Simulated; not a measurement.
Cu, 29 electrons, occupied as [Ar] 3d10 4s1 (the NIST ground configuration). All-electron calculation, non-relativistic Kohn-Sham, r2SCAN, spin-polarised, spherical densities, point nucleus; open shells are filled with parallel spins first; meta-GGA in the generalised Kohn-Sham scheme. Program: a radial shooting solver on a logarithmic mesh with Libxc functionals.

Normalised radial functions P(r) = r R(r), r in bohr:

r,3d down
0.005492,0.0000
0.00846,0.0001
0.01303,0.0005
0.01991,0.0016
0.03067,0.0054
0.04725,0.0171
0.07277,0.0501
0.1121,0.1327
0.1727,0.3049
0.266,0.5795
0.4097,0.8696
0.631,0.9846
0.972,0.8234
1.497,0.5286
2.288,0.2724
3.524,0.1061
5.428,0.0275
8.361,0.0038
12.88,0.0002

3d down: eigenvalue -5.103 eV, 0 radial nodes, <r> = 1.01 bohr, 90 % of the charge inside 1.82 bohr.

Time and hardware: the run behind this needed 0.19 s on one thread (processor not recorded).
